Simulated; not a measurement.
Values are calculated unless marked as measured or tabulated.
Problem. The mean radii <r> (bohr) of the occupied orbitals of an atom or ion are listed with their occupations. Code: a radial shooting solver on a logarithmic mesh with Libxc functionals. Model: scalar-relativistic Kohn-Sham, LDA (Slater exchange, Perdew-Wang correlation), spin-polarised, spherical densities, finite nucleus; Fermi nuclear charge, rms radius of each element as measured or else 0.836 A^(1/3) + 0.57 fm.

| orbital | occ. | <r> |
|---|---|---|
| 1s up | 1 | 0.01555 |
| 1s down | 1 | 0.01555 |
| 2s up | 1 | 0.06543 |
| 2s down | 1 | 0.06543 |
| 2p up | 3 | 0.05969 |
| 2p down | 3 | 0.05969 |
| 3s up | 1 | 0.1689 |
| 3s down | 1 | 0.1689 |
| 3p up | 3 | 0.1712 |
| 3p down | 3 | 0.1712 |
| 3d up | 5 | 0.1552 |
| 3d down | 5 | 0.1552 |
| 4s up | 1 | 0.3704 |
| 4s down | 1 | 0.3704 |
| 4p up | 3 | 0.3957 |
| 4p down | 3 | 0.3957 |
| 4d up | 5 | 0.4145 |
| 4d down | 5 | 0.4145 |
| 4f up | 7 | 0.4291 |
| 4f down | 7 | 0.4290 |
| 5s up | 1 | 0.8088 |
| 5s down | 1 | 0.8086 |
| 5p up | 3 | 0.9207 |
| 5p down | 3 | 0.9198 |
| 5d up | 5 | 1.177 |
| 5d down | 5 | 1.169 |
| 6s up | 1 | 2.018 |
| 6s down | 1 | 2.001 |
| 6p up | 3 | 2.600 |

Name the element and its charge. Open shells, if any, are filled with parallel spins first.

Solution. Z = 84, polonium, charge +1: Po+ in [Hg] 6p3. The 1s radius gives Z: for a bare nucleus <r> = (2 gamma + 1)/(2Z) with gamma = sqrt(1 - (Z/c)^2), 0.01536 bohr for Z = 84, and screening makes it slightly larger (0.01555 here). The occupations add up to 83, and the charge is Z minus that.

Run time: the run behind this took 0.38 s (wall time) on one thread (processor not recorded).
